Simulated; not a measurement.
Molecular dynamics of Cl₄H₂Si

input.yaml

```yaml
crystal:
  periodic: [false, false, false]
  atoms:
    - { symbol: Si, position_ang: [-0.315293, -1.0e-06, -0.039237] }
    - { symbol: H, position_ang: [0.100307, 5.0e-06, 1.609708] }
    - { symbol: Cl, position_ang: [1.784644, -3.0e-06, -0.21007] }
    - { symbol: Cl, position_ang: [-0.785075, 1.773884, -0.970223] }
    - { symbol: Cl, position_ang: [-0.785076, -1.773884, -0.970228] }
    - { symbol: Cl, position_ang: [-2.410275, -4.0e-06, 1.16647] }
    - { symbol: H, position_ang: [-0.847133, 3.0e-06, 1.73348] }
basis:
  gaussian: { orbitals: def2-SVP }
hamiltonian:
  xc: pbe
  dispersion: d4
md:
  timestep: 0.5
  n_steps: 200
  ensemble: nve
  temperature: 100.0
  initial_velocities: maxwell_boltzmann
  seed: 3549
```

Run as:

```bash
$ dft run input.yaml --threads 2 --pin off --max-ram 3072MiB --backend cpu --events-out ev --progress --plain --runs-dir out
```

It starts at the highest image of a converged band, a first-order saddle point between two minima.

Output, in part (step lines, the closing report, with atoms numbered from 0):

```
md step     0: t =     0.00 fs  T =   100.0 K  F+E_penalty+E_count = -57960.66720973 eV  E_kin = 0.064630 eV  conserved = -57960.60257973 eV  (24 SCF iters)
md step     1: t =     0.50 fs  T =    99.5 K  F+E_penalty+E_count = -57960.66689844 eV  E_kin = 0.064319 eV  conserved = -57960.60257896 eV  (29 SCF iters)
md step     2: t =     1.00 fs  T =    98.3 K  F+E_penalty+E_count = -57960.66608640 eV  E_kin = 0.063511 eV  conserved = -57960.60257562 eV  (29 SCF iters)
md step     3: t =     1.50 fs  T =    96.3 K  F+E_penalty+E_count = -57960.66482698 eV  E_kin = 0.062257 eV  conserved = -57960.60257029 eV  (23 SCF iters)
md step     4: t =     2.00 fs  T =    93.8 K  F+E_penalty+E_count = -57960.66320694 eV  E_kin = 0.060644 eV  conserved = -57960.60256329 eV  (23 SCF iters)
md step     5: t =     2.50 fs  T =    91.0 K  F+E_penalty+E_count = -57960.66133966 eV  E_kin = 0.058784 eV  conserved = -57960.60255519 eV  (23 SCF iters)
md step     6: t =     3.00 fs  T =    87.9 K  F+E_penalty+E_count = -57960.65935563 eV  E_kin = 0.056809 eV  conserved = -57960.60254666 eV  (22 SCF iters)
md step     7: t =     3.50 fs  T =    84.9 K  F+E_penalty+E_count = -57960.65739194 eV  E_kin = 0.054854 eV  conserved = -57960.60253838 eV  (23 SCF iters)
[... lines left out ...]
Total energy: -57961.84871874 eV, -2130.0586524616 hartree
Atom 0 at     0.384126     0.006560    -0.166024 Å, force    -1.387312    -0.055663    -0.135214 eV/Å
Atom 1 at     0.305950     0.024713     1.314796 Å, force    -0.112687    -0.041302     0.108239 eV/Å
Atom 2 at     2.390806     0.028192    -0.562722 Å, force     0.087481    -0.034638    -0.390526 eV/Å
Atom 3 at    -0.758295     1.549442    -0.968964 Å, force     0.616002     0.356907     0.167971 eV/Å
Atom 4 at    -0.767530    -1.548215    -0.964086 Å, force     0.749189    -0.225740     0.261497 eV/Å
Atom 5 at    -3.509703    -0.034102     1.629865 Å, force     1.176302     0.008012     0.215335 eV/Å
Atom 6 at    -4.751462    -0.043092     1.405965 Å, force    -1.128974    -0.007576    -0.227303 eV/Å
Dipole moment:    -0.164889    -0.002056     0.145400 e Å
```

The steps, from the saved trajectory:

```tsv
time (fs)	T (K)	potential energy less start (eV)	conserved less start (meV/atom)
0.0	100	0.000	0.00
3.0	88	0.008	0.00
6.0	76	0.015	0.01
9.0	84	0.010	0.00
12.0	87	0.008	0.00
15.0	83	0.011	0.01
18.0	112	-0.007	0.01
21.0	192	-0.059	0.01
24.0	306	-0.133	0.00
27.0	409	-0.200	0.00
30.0	576	-0.307	0.01
33.0	790	-0.446	-0.04
36.0	926	-0.534	0.02
39.0	1178	-0.697	-0.05
42.0	1325	-0.792	-0.01
45.0	1443	-0.868	-0.02
48.0	1563	-0.946	-0.01
51.0	1721	-1.048	-0.03
54.0	1859	-1.137	-0.02
57.0	1939	-1.188	-0.02
60.0	2011	-1.235	-0.01
63.0	2094	-1.289	-0.04
66.0	2084	-1.282	-0.01
69.0	2076	-1.277	-0.02
72.0	2048	-1.259	-0.01
75.0	2047	-1.258	-0.01
78.0	2044	-1.257	-0.04
81.0	1969	-1.208	0.02
84.0	2011	-1.235	-0.04
87.0	1976	-1.213	0.02
90.0	2004	-1.231	-0.05
93.0	1946	-1.193	0.01
96.0	1950	-1.196	-0.03
99.0	1930	-1.182	0.02
```

The run went to its last step. The conserved energy stayed within 0.072 meV per atom of its start (net change 0.0043 meV per atom), so the integration is sound. The system heated up, since it started high on the potential surface and ran downhill. A run of 0.1 ps of so small a system gives no equilibrium averages. The orbitals stay closed-shell, which can raise the energy where a bond breaks towards radicals; this wasn't checked here.

The step under study would form Si1–Cl6, H2–H7 and break Si1–H2, Cl6–H7. These pairs go: Si1–Cl6 2.42 → 4.29 Å, H2–H7 0.96 → 5.06 Å, Si1–H2 1.70 → 1.48 Å, Cl6–H7 1.66 → 1.26 Å. In the last frame they stand as before the step (other bonds may differ from the relaxed reactants and products). It ends as Cl3HSi + ClH. Pairs count as bonded within 1.25 times the sum of covalent radii (0.12 Å more for H–H).

Last frame:

```xyz
7
Properties=species:S:1:pos:R:3
Si 0.384 0.007 -0.166
H 0.306 0.025 1.315
Cl 2.391 0.028 -0.563
Cl -0.758 1.549 -0.969
Cl -0.767 -1.548 -0.964
Cl -3.510 -0.034 1.630
H -4.752 -0.043 1.406
```

Run time: 4.6 min on 2 threads of Intel(R) Xeon(R) Platinum 8488C (Sapphire Rapids) (shared host), peak memory 0.17 GiB.
